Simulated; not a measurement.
The rhenium ion Re4+, 71 electrons, occupied as [Kr] 4d10 4f14 5s2 5p5 5d3 6s1 (not the ground configuration). Calculated with a radial shooting solver on a logarithmic mesh with Libxc functionals: Dirac Kohn-Sham, exchange-only B88, spin-unpolarised, spherical densities, finite nucleus; open shells fill j = l - 1/2 first; Fermi nuclear charge, rms radius 5.3698 fm.

X-ray form factor f0, the Fourier transform of the density (f0(0) = 71):

sin(theta)/lambda (1/angstrom),f0 (electrons)
0.05,70.355
0.1,68.551
0.15,65.906
0.2,62.786
0.25,59.486
0.3,56.193
0.4,49.983
0.5,44.474
0.6,39.688
0.8,31.958
1,26.142
1.25,21.033
1.5,17.775
2,14.053

Time and hardware: the calculation behind this needed 0.19 s on one thread (processor not recorded).
